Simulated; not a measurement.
A set of 12 reactions (ligand exchange), with CCSD(T)/CBS values in kJ/mol:

```csv
reaction,ΔE
`OBSCO` + `O[SiH2][SiH3]` → `OBO[SiH2][SiH3]` + `OCS`,-56.6
`C[SiH2]S[SiH3]` + `CNC` → `C[SiH2]N(C)C` + `[SiH3]S`,20.9
`N=[CH][AlH][OH]` + `FBS` → `[OH][AlH][S]BF` + `C=N`,-138.6
`F[C@H](Cl)[Si@@H]1CO1` + H–F → `F[SiH]1CO1` + `FCCl`,-165.9
`FBN[CH2][SnH3]` + `CCO` → `CCOBF` + `N[CH2][SnH3]`,-11.6
`O[SiH2][CH2][GeH2][OH]` + CH₃SH → `C[S][GeH2][OH]` + `C[SiH2]O`,-32.5
`[CH3][GeH2][AlH][Cl]` + H₂Te → `[CH3][GeH2][TeH]` + `[AlH2][Cl]`,-44.2
`CCB(O)O` + `O=C/C=C\O` → `O[B-]1(O)OC=CC=[O+]1` + `CC`,-85.5
`[SiH3]C[SiH2]Cl` + `CN[SiH2]F` → `CN([SiH2]F)[SiH2]Cl` + `C[SiH3]`,-56.6
`[OH][Sn][O][SiH3]` + `O[Si](F)(Cl)O[SiH3]` → `F[Si](Cl)(O[SiH3])O[SiH3]` + `[OH][Sn][OH]`,-1.1
`F[CH](F)[InH2]` + `CNC` → `C[N](C)[InH2]` + `FCF`,-78.0
`O[BH][GaH2]` + `OCO` → `OBOCO` + `[GaH3]`,-148.1
```

Gas-phase electronic energies from the program, PBE0-D4/def2-TZVP geometries. CCSD(T)/CBS adds triple-zeta CCSD(T) − MP2 to the extrapolated MP2 energy (def2 sets, frozen cores). This one scheme is used for every species. Functionals use def2-TZVPP. B3LYP here is the variant with VWN-RPA as its local correlation; programs differ in this. def2 core potentials past Kr. For Ga, Ge, In, Sn, Te outer-core shells are correlated without core-valence functions, which leaves a few kJ/mol of doubt a bond. Scalar relativity is left out up to krypton. Each species was taken in one conformer, which may not be the lowest. Close contacts that the SMILES don't draw, and that count in the energies: F···Al 2.04 Å in `[OH][AlH][S]BF`.

Problem. Give the mean, mean absolute and largest difference (level minus CCSD(T)/CBS, kJ/mol) for: ωB97X-V, B2PLYP, PBE, PBE0, B3LYP, HF/def2-TZVPP, MP2/def2-TZVPP, SCS-MP2/def2-TZVPP, CCSD/def2-TZVPP, CCSD(T)/def2-TZVPP, HF/def2-QZVPP, MP2/def2-QZVPP, SCS-MP2/def2-QZVPP, HF/CBS(def2). (Estimate.)

Solution. The calculation gave: 
| level | mean | mean absolute | largest |
| --- | --- | --- | --- |
| ωB97X-V | 0.6 | 3.6 | 14.7 |
| B2PLYP | -1.0 | 4.1 | -11.7 |
| PBE | 8.0 | 9.8 | 18.6 |
| PBE0 | 4.6 | 6.0 | 17.1 |
| B3LYP | 1.4 | 6.9 | 17.9 |
| HF/def2-TZVPP | -8.1 | 12.8 | -37.0 |
| MP2/def2-TZVPP | -2.6 | 3.4 | -8.5 |
| SCS-MP2/def2-TZVPP | -3.0 | 3.7 | -9.3 |
| CCSD/def2-TZVPP | -1.1 | 4.1 | -7.8 |
| CCSD(T)/def2-TZVPP | -0.4 | 2.7 | 5.3 |
| HF/def2-QZVPP | -8.9 | 13.4 | -38.9 |
| MP2/def2-QZVPP | -2.7 | 3.4 | -9.5 |
| SCS-MP2/def2-QZVPP | -3.1 | 3.2 | -8.8 |
| HF/CBS(def2) | -9.1 | 13.5 | -39.2 |

The largest T1 diagnostic in the set is 0.018, for `O=C/C=C\O` (customary mark 0.02).

CCSD(T)/CBS is a level of theory with its own doubt, and the functionals carry their triple-zeta basis error, so these figures describe this set and don't rank the functionals.

Wall-clock times of runs on species here (2 to 16 atoms): PBE0-D4/def2-TZVPP single point (47 runs), 0.15 to 11 s each on 2 to 4 threads, plus one NVIDIA H100 GPU for 6 of the runs; CCSD(T)/def2-QZVPP single point (12 runs), 0.75 s to 4.8 min each on 2 to 4 threads, plus one NVIDIA H100 GPU for 2 of the runs; PBE0-D4/def2-TZVP relaxation (46 runs), 0.76 s to 5.6 min each on 2 to 4 threads, plus one NVIDIA H100 GPU for 6 of the runs; PBE0-D4/def2-TZVP vibrational analysis (37 runs), 1.2 s to 4.5 min each on 2 to 4 threads, plus one NVIDIA H100 GPU for one of the runs. They ran on various AMD EPYC, Arm Neoverse and Intel Xeon processors (where recorded). Some hosts and some GPUs were shared with other jobs. The program was a development build.
